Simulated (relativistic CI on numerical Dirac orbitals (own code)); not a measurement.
**Sensitivity of the levels of Bk²⁸⁺ to α and to the nuclear radius**

Computed by Dirac-Coulomb-Breit CI, KLI orbitals optimised for each configuration, derivatives by finite differences, unscaled Slater integrals, QED left out (own radial code, finite nucleus).

Configuration list (outside the closed core [Kr] 4d10 4f14): 5s2 5p6 5d, 5s2 5p6 5f, 5s2 5p5 5d2, 5s2 5p6 6s, 5s 5p6 5d2, 5s2 5p5 5d 5f, 5s2 5p6 6p. Double excitations out of closed p, d and f shells are left out; levels of such configurations are missing from the list, as are those of other unlisted configurations, and high levels can miss mixing partners.

With x = (α/α₀)² − 1 an excitation energy changes as ω = ω₀ + qx; K = 2q/ω₀ is the relative enhancement. Terms are leading LS components, so labels can repeat. The field-shift factor is F = δν/δ⟨r²⟩ for the transition from the lowest level.

Lowest level 5s2 5p6 5d 2D_3/2.

```csv
Level,ω₀ (cm⁻¹),q (cm⁻¹),F (GHz/fm²)
5s2 5p6 5d 2D_5/2,130450,132000,18.2
5s2 5p5 5d2 4D°_3/2,919697,48920,57.3
5s2 5p5 5d2 4D°_1/2,922209,58730,58
5s2 5p5 5d2 4F°_5/2,939649,51820,58.3
5s2 5p5 5d2 2G°_7/2,950173,47660,57.7
5s2 5p5 5d2 2P°_3/2,989276,57010,59.3
5s2 5p5 5d2 4D°_5/2,1035418,177500,74.8
5s2 5p5 5d2 4G°_9/2,1054691,178400,75.7
5s2 5p5 5d2 4D°_7/2,1055919,182200,76.2
5s2 5p5 5d2 4D°_3/2,1066340,182600,74.8
5s2 5p5 5d2 4P°_5/2,1069092,181800,75.9
5s2 5p5 5d2 2H°_11/2,1078077,181500,77.3
5s2 5p5 5d2 2G°_7/2,1081651,178400,76.1
```

At this charge energies of transitions that change n are usually good to better than 1 %, and those within a shell (Δn = 0) to a few per cent.

(1) Which transition from the lowest level has the largest |K|?

## Answers

(1) 5s2 5p6 5d 2D_5/2 at 130450 cm⁻¹, K = 2.02.
